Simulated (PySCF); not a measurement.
Screening by computed properties: pick the candidate that meets the target.

Each SMILES stands for a single optimised conformer of the isolated species, non-relativistic unless stated; the electronic structure was computed with PySCF and density fitting.

The conformers computed, where there is a choice (atom-mapped SMILES and torsion angles):
- `[CH2:1]=[CH:2][O:3]/[CH:4]=[CH:5]\[CH:6]([Cl:7])[Cl:8]`: C1–C2–O3–C4 180°, C2–O3–C4–C5 180°, C4–C5–C6–Cl7 -120°
- `[CH:1]#[C:2][C:3](=[CH2:4])[S@@:5]([CH3:6])=[O:7]`: C2–C3–S5–C6 70°
- `[CH3:1][O:2][C@@H:3]1[O:4][C:5]1([F:6])[F:7]`: C1–O2–C3–O4 -79°
- `[Cl:1][CH:2]([Cl:3])[C@H:4]1[CH:5]=[CH:6][CH2:7][O:8]1`: Cl1–C2–C4–C5 -48°
- `[CH2:1]=[CH:2][P:3]=[CH2:4]`: C1–C2–P3–C4 180°
- `[Cl:1][CH:2]([Cl:3])[C:4]1=[CH:5][CH2:6][O:7][CH2:8]1`: Cl1–C2–C4–C5 120°
- `[CH3:1][O:2][c:3]1[cH:4][cH:5][s:6][cH:7]1`: C1–O2–C3–C4 179°
- `[CH3:1]/[CH:2]=[CH:3]/[PH2+:4][CH2:5][CH3:6]`: C2–C3–P4–C5 123°, C3–P4–C5–C6 177°

Question: Wanted: smallest rotational constant between 0.8 GHz and 2 GHz (GFN2-xTB) and HOMO–LUMO gap below 5.6 eV (B3LYP/def2-SVPD), at GFN2-xTB geometries. Which candidate meets both?
A. `O=C1C=CC1`
B. `C(=C)P=C`
C. `ClC(Cl)[C@H]1C=CCO1`
D. `CN=C=S`
E. `C=CO/C=C\C(Cl)Cl`
F. `C#CC(=C)[S@@](C)=O`
G. `CO[C@@H]1OC1(F)F`

Answer: F. Computed values:
```
            species  smallest rotational constant  HOMO–LUMO gap
   C=CO/C=C\C(Cl)Cl                     0.565 GHz        5.79 eV
ClC(Cl)[C@H]1C=CCO1                     0.939 GHz        6.73 eV
 C#CC(=C)[S@@](C)=O                     1.369 GHz        5.22 eV
   CO[C@@H]1OC1(F)F                     1.591 GHz        8.93 eV
             CN=C=S                     2.538 GHz        6.05 eV
           C(=C)P=C                     3.132 GHz        4.91 eV
          O=C1C=CC1                     3.879 GHz        5.34 eV
```

Question: Wanted: HOMO energy above -6.9 eV (B3LYP/def2-SVPD) and static isotropic polarisability above 100 au (B3LYP/def2-SVPD), at GFN2-xTB geometries. Which candidate meets both?
A. `C=CO/C=C\C(Cl)Cl`
B. `ClC(Cl)C1=CCOC1`
C. `C/C=C/[PH2+]CC`
D. `C#CC(=C)[S@@](C)=O`
E. `O(C)c1cscc1`
F. `CO[C@@H]1OC1(F)F`

Answer: A. Computed values:
```
           species  HOMO energy  static isotropic polarisability
    C/C=C/[PH2+]CC    -12.29 eV                          83.1 au
  CO[C@@H]1OC1(F)F     -8.68 eV                          46.3 au
   ClC(Cl)C1=CCOC1     -6.99 eV                          91.1 au
C#CC(=C)[S@@](C)=O     -6.86 eV                          86.9 au
  C=CO/C=C\C(Cl)Cl     -6.72 eV                         102.7 au
       O(C)c1cscc1     -6.17 eV                          80.2 au
```

Question: Wanted: electronic spatial extent ⟨r²⟩ about the centre of nuclear charge below 910 bohr² (B3LYP/def2-SVPD) and lowest singlet excitation above 7 eV (TDDFT B3LYP/def2-SVPD), at GFN2-xTB geometries. Which candidate meets both?
A. `ClC(Cl)[C@H]1C=CCO1`
B. `C#CC(=C)[S@@](C)=O`
C. `O=C1C=CC1`
D. `CO[C@@H]1OC1(F)F`
E. `COc1ccsc1`
F. `C(/C=C\OC=C)(Cl)Cl`
G. `ClC(Cl)C1=CCOC1`

Answer: D. Computed values:
```csv
species,electronic spatial extent ⟨r²⟩ about the centre of nuclear charge,lowest singlet excitation
O=C1C=CC1,336 bohr²,3.81 eV
CO[C@@H]1OC1(F)F,747 bohr²,7.94 eV
C#CC(=C)[S@@](C)=O,902 bohr²,4.36 eV
COc1ccsc1,928 bohr²,5.25 eV
ClC(Cl)[C@H]1C=CCO1,1282 bohr²,5.96 eV
ClC(Cl)C1=CCOC1,1450 bohr²,5.09 eV
C(/C=C\OC=C)(Cl)Cl,1944 bohr²,5.36 eV
```

Question: Wanted: dipole moment between 2 D and 3.5 D (B3LYP/def2-SVPD) and lowest triplet excitation (Tamm–Dancoff) above 6 eV (TDA B3LYP/def2-SVPD), at GFN2-xTB geometries. Which candidate meets both?
A. `ClC(Cl)[C@H]1C=CCO1`
B. `C#CC(=C)[S@@](C)=O`
C. `CO[C@@H]1OC1(F)F`
D. `ClC(Cl)C1=CCOC1`
E. `C=CO/C=C\C(Cl)Cl`

Answer: C. Computed values:
```
            species  dipole moment  lowest triplet excitation (Tamm–Dancoff)
ClC(Cl)[C@H]1C=CCO1         1.87 D                                   4.39 eV
    ClC(Cl)C1=CCOC1         2.50 D                                   4.03 eV
   CO[C@@H]1OC1(F)F         3.25 D                                   7.78 eV
 C#CC(=C)[S@@](C)=O         3.41 D                                   3.47 eV
   C=CO/C=C\C(Cl)Cl         3.60 D                                   3.87 eV
```

Time and hardware: 10 timed runs behind this (TDDFT B3LYP/def2-SVPD; inputs of 7 to 18 atoms) took 7.3 to 47 s of wall time each (median 27 s), on one thread of Arm Neoverse V1 (where recorded). Some hosts were shared, so the times are rough.
